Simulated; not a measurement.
Cl4Pd (SMILES [Cl][Pd-2]([Cl])([Cl])[Cl]), charge -2, singlet, geometry from GFN2-xTB (such geometries of metal compounds can be far from the true shape) (core potentials on Pd) (a gas-phase anion, which may not be bound at this level).

Input for the program:
Input:
```yaml
crystal:
  periodic: [false, false, false]
  atoms:
    - {symbol: Pd, position_ang: [-0.00000000, -0.00000000, -0.00000000]}
    - {symbol: Cl, position_ang: [2.19013518, -0.73965983, 0.01465684]}
    - {symbol: Cl, position_ang: [0.73958819, 2.19017230, 0.01257871]}
    - {symbol: Cl, position_ang: [-2.19013518, 0.73965983, -0.01465684]}
    - {symbol: Cl, position_ang: [-0.73958819, -2.19017230, -0.01257871]}
basis:
  gaussian:
    orbitals: def2-SVP
hamiltonian:
  xc: {name: wB97X}
total_charge: -2
accuracy: high
```

Question: What does this run give for the number of basis functions, total energy?

Answer: 
```
Property                           Value
-------------------------  -------------
number of basis functions            103
total energy               -1968.2773 Eh
```

A gas-phase anion may not be bound at this level; its values then depend on the basis.

Question: Roughly what does it cost on one core?

Answer: roughly 60 core-seconds.
